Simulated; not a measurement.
Relaxation path of B2Cl4 (start arrangement: two monomers face to face). Method: B3LYP (VWN5)-D3(BJ)/def2-TZVP, restricted.

```xyz
6

B      0.0000     0.0000    -1.3400
B      0.0000     0.0000     1.3400
Cl     1.8600     0.0000    -1.3400
Cl    -1.8600     0.0000    -1.3400
Cl     0.0000     1.8600     1.3400
Cl     0.0000    -1.8600     1.3400
```
Charge 0, spin multiplicity 1.

Energy above the end point at the optimiser's evaluations (trial steps that it rejected included):

```
evaluation | kcal/mol
        1 | ############################## 170.03
        2 | ################## 104.00
        3 | ######## 44.63
        4 | #### 20.38
        5 | # 3.12
        6 |  0.24
        7 |  0.00
        8 |  0.00
        9 |  0.00
```

Distances along the way (Å):

```csv
evaluation,B1–B2
1,2.68
2,2.29
4,1.51
5,1.65
7,1.68
9,1.68
```

Outcome: the atoms rearrange to a network that is three-dimensional, 5 bonds (2 B with 3 neighbours, 4 Cl with 1 neighbour), SMILES ClB(Cl)B(Cl)Cl; minimum (D2d).
